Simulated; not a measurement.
Reaction (ligand exchange at the Si–N bond): `FC/C=N\[SiH3]` + `[OH][Al]([Cl])[Br]` → `[SiH3][O][Al]([Cl])[Br]` + `N=CCF`

Computed with an electronic-structure code on PBE0-D4/def2-TZVP structures; ΔE is electronic, products minus reactants. CBS: MP2 limit from def2 TZ/QZ plus the TZ coupled-cluster correction, frozen cores. DFT in def2-TZVPP. B3LYP here is the variant with VWN-RPA as its local correlation; programs differ in this. For Br outer-core shells are correlated without core-valence functions, which leaves a few kJ/mol of doubt a bond. Scalar relativity is left out up to krypton. Each species was taken in one conformer, which may not be the lowest.

| level | ΔE (kcal/mol) |
| --- | --- |
| PBE0-D4 | -18.2 |
| ωB97X-V | -19.4 |
| r2SCAN | -18.7 |
| B3LYP | -19.9 |
| HF/def2-TZVPP | -23.9 |
| CCSD(T)/def2-TZVPP | -20.4 |
| SCS-MP2/def2-QZVPP | -20.6 |
| CCSD/CBS(def2) | -20.7 |

Q: What does CCSD(T)/CBS give? (An estimate is asked.)

A: The calculation gave: -20.0 kcal/mol. The listed levels differ from it by 1.8, 0.6, 1.3, 0.1, -3.9, -0.4, -0.6, -0.7 kcal/mol.

Largest T1 diagnostic among the species: 0.013.

In def2-TZVPP, CCSD(T) changes the Hartree–Fock value by +3.6 kcal/mol (the triples alone add +0.7 kcal/mol) and MP2 changes it by +4.3 kcal/mol. The D4 term adds +0.8 kcal/mol with B3LYP and +0.4 kcal/mol with PBE0; it sums over pairs of atoms, weighted by their polarisabilities, and B3LYP, whose exchange is more repulsive, gets the larger term. From PBE to PBE0 (25 % exact exchange), in def2-TZVPP and without D4, ΔE moves by −1.5 kcal/mol.

CCSD(T)/CBS has its own doubt, a few kJ/mol and more with outer-core shells, so smaller differences from it don't rank the levels.

Wall times of runs on species here (5 to 11 atoms): PBE0-D4/def2-TZVPP single point (4 runs), 1.4 to 6 s each; MP2/def2-QZVPP single point (4 runs), 7.5 to 28 s each; PBE0-D4/def2-TZVP relaxation (4 runs), 14 to 52 s each; CCSD(T)/def2-TZVPP single point (4 runs), 50 s to 1.9 min each. They ran on 2 to 4 threads of AMD EPYC 9R45 or Arm Neoverse V2 (where recorded). Some hosts were shared with other jobs. The program was a development build.
